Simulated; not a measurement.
One start relaxed at several levels (unnamed code in def2-TZVP; correlated levels with the program's default frozen cores; r2SCANh unrestricted, CAM-B3LYP unrestricted, MP2 restricted, CCSD(T) restricted): [BH2O2]+, multiplicity 1.

```xyz
5

O      1.1479     0.0990    -0.4517
B     -0.0341    -0.0108    -0.0112
O     -1.1436    -0.1479     0.4355
H      2.0388     0.1142    -0.7117
H     -2.0089    -0.0544     0.7391
```
Charge +1, spin multiplicity 1.

MP2 started from a stationary point reached with r2SCANh/def2-TZVP; CCSD(T) started from a stationary point reached with r2SCANh/def2-TZVP. Bonds are judged by distance (1.2 times the sum of covalent radii, 1.32 for bridging hydrogen, 1.5 where pieces are held stiffly; atoms across a flat four-ring of two O, N, S or halogen bridges, and doubly bridged s-block atoms, are not joined).

```
level      first stationary point  lowering from it (kcal/mol)         final structure  point group  B–O bonds (Å)  O–H bonds (Å)  lowest mode (cm⁻¹)  rough cost (core-s, shared machine)
---------  ----------------------  ---------------------------  ----------------------  -----------  -------------  -------------  ------------------  -----------------------------------
r2SCANh                   minimum                          0.0  same bonds, bent, 173°           C2          1.256          0.967                 300                                  100
CAM-B3LYP                 minimum                          0.0  same bonds, bent, 174°           C2          1.252          0.969                 293                                  100
MP2                       minimum                          0.0  same bonds, bent, 172°           C2          1.265          0.973                 315       100 (from a pre-relaxed start)
CCSD(T)                   minimum                          0.0  same bonds, bent, 172°           C2          1.265          0.972                 323      1000 (from a pre-relaxed start)
```

No other multiplicity that converged ends lower.
r2SCANh, CAM-B3LYP: At the end point <S²> = 0.00.
